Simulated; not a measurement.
Relaxation of a periodic cell of 15 atoms, H8SO6 (contents 4 H2O + 1 SO2, density as packed 1.46 g/cm³ with natural masses), to a largest force component of 0.3 eV/Å in at most 15 steps.

These are results of DFT PBE-D3(BJ), scalar-relativistic, plane waves, PAW, not measurements. Settings: accuracy low, cutoff 420 eV, k mesh 1x1x1, fermi-dirac smearing 0.05 eV, no spin polarisation.

```xyz
15
Lattice="5.3740 0.0000 0.0000 0.0000 5.3740 0.0000 0.0000 0.0000 5.3740" Properties=species:S:1:pos:R:3:forces:R:3
O 0.730 0.630 3.626 0.58 0.23 -0.18
H 0.825 1.592 3.562 0.11 0.47 -0.07
H 0.102 0.410 2.922 -0.12 -0.21 0.20
O 3.853 5.073 4.531 0.28 1.97 1.07
H 3.635 6.008 4.664 0.31 0.19 0.30
H 3.662 4.664 5.388 -0.02 -0.20 0.10
O 3.744 2.325 1.317 0.34 -0.54 -1.11
H 2.989 2.133 0.740 -0.13 -0.05 -0.38
H 3.575 1.792 2.108 -0.07 0.05 0.26
O 1.297 3.478 4.953 -0.20 -0.79 1.13
H 0.875 2.991 5.677 -0.43 0.20 0.03
H 1.365 4.384 5.288 -0.29 0.08 -0.21
S 2.245 4.036 2.513 0.76 -0.78 1.11
O 3.127 3.348 3.478 -1.98 -0.69 -2.04
O 0.893 3.505 2.247 0.87 0.07 -0.20
```

**Question.** Where does it end, and by what steps?

**Answer.** The run ended unconverged. Limits of this set-up: coarse k mesh, low accuracy level. After 14 steps the energy has fallen by 3.364 eV; O15 moved furthest, 1.83 Å.

| step | energy less start (eV) | largest force component (eV/Å) | accepted |
| --- | --- | --- | --- |
| 0 | 0.0000 | 2.037 | yes |
| 1 | -0.9626 | 0.963 | yes |
| 2 | -1.4062 | 1.814 | yes |
| 3 | -1.8981 | 1.718 | yes |
| 4 | -2.1864 | 1.503 | yes |
| 5 | -2.4580 | 0.792 | yes |
| 6 | -2.6215 | 0.948 | yes |
| 7 | -2.7399 | 0.765 | yes |
| 8 | -2.8436 | 0.902 | yes |
| 9 | -2.9323 | 0.869 | yes |
| 10 | -3.0161 | 0.842 | yes |
| 11 | -3.1100 | 0.552 | yes |
| 12 | -3.1946 | 0.792 | yes |
| 13 | -3.2787 | 1.172 | yes |
| 14 | -3.3641 | 0.860 | yes |

```xyz
15
Lattice="5.3740 0.0000 0.0000 0.0000 5.3740 0.0000 0.0000 0.0000 5.3740" Properties=species:S:1:pos:R:3
O 0.881 0.696 3.337
H 1.040 1.545 3.856
H 0.309 0.186 4.001
O 4.591 5.106 5.261
H 4.084 5.884 5.621
H 3.908 4.545 4.828
O 3.399 1.986 0.806
H 2.475 2.183 0.519
H 3.431 2.317 1.743
O 0.702 2.635 5.151
H -0.194 2.376 5.459
H 0.778 3.576 5.424
S 2.671 4.936 2.479
O 2.953 3.710 3.267
O 1.891 4.688 1.263
```

The run took 15 s on 1 thread of Arm Neoverse V1 (shared host), peak memory 0.28 GiB.
